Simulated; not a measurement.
Name a neutral molecule of Al, B, C, F and H with HOMO–LUMO gap (PBE0/def2-TZVPP) between 5.90 and 6.20 eV and LUMO energy (ωB97M-V/def2-TZVPP) between -0.35 and -0.05 eV (PBE0-D4/def2-TZVP geometry).

`C[CH]([AlH2])BF` (6.02 eV, -0.12 eV). Other molecules can fit too; these were computed, each in one conformer that needn't be the lowest.

Wall times of runs on this molecule (12 atoms): PBE0-D4/def2-TZVPP single point, 2.3 s; PBE0-D4/def2-TZVP relaxation, 33 s. They ran on 4 threads of AMD EPYC 7R13. The hosts were shared with other jobs. The program was a development build.
